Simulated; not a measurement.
This geometry of CH3BClFO (8 atoms, charge 0, multiplicity 1) is a first-order saddle point.

All numbers below come from RKS PBE0/cc-pVDZ.

```xyz
8
Properties=species:S:1:pos:R:3
B -0.348 1.394 0.143
O 0.202 0.199 0.549
C 0.209 -1.045 0.035
F 0.738 -1.874 0.945
Cl 1.222 -1.136 -1.470
H -1.478 1.651 0.492
H 0.336 2.160 -0.493
H -0.789 -1.405 -0.257
```

Question: Which two structures does it join? (They come from a converged band through this point; their orientation in space is the band's.)

Answer: No bond is made or broken. The dihedral H6–B1–O2–C3 goes from 0 to -180°. The two ends are copies of one structure, up to a mirror image or an exchange of like atoms.

Initial state:

```xyz
8
Properties=species:S:1:pos:R:3
B -0.347 1.332 0.178
O 0.553 0.327 0.358
C 0.262 -0.959 -0.037
F 0.518 -1.780 0.993
Cl 1.308 -1.413 -1.411
H -1.419 1.092 -0.327
H -0.001 2.420 0.552
H -0.782 -1.076 -0.362
```

Final state:

```xyz
8
Properties=species:S:1:pos:R:3
B -0.347 1.332 0.178
O 0.556 0.329 0.349
C 0.263 -0.958 -0.038
F 0.520 -1.774 0.996
Cl 1.304 -1.422 -1.412
H 0.003 2.422 0.543
H -1.425 1.091 -0.312
H -0.782 -1.077 -0.359
```

Question: How far does it lie above each of them?

Answer: 0.58 eV above the first and 0.58 eV above the second. This is the barrier of this one path; another mechanism may lie lower.

Run time: 11 min on 1 thread of Intel(R) Xeon(R) Platinum 8488C (Sapphire Rapids), with other jobs on the host, peak memory 0.2 GiB.
